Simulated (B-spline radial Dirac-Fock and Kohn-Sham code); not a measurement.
The computed values come from a B-spline atomic structure program: relaxed Dirac-Fock hole states (ΔSCF) with Breit and QED corrections and a finite nucleus. Free neutral atoms.

Task: Order these X-ray lines by photon energy, lowest first.
A. Lr Lγ5
B. Sn Kα1
C. Yb Kβ2''
D. Md Lγ6
E. Nd Kα1
F. Yb Kβ3

Result: B (25269.5 eV), A (26917.7 eV), D (27277.4 eV), E (37358.8 eV), F (59151.1 eV), C (60927.5 eV).
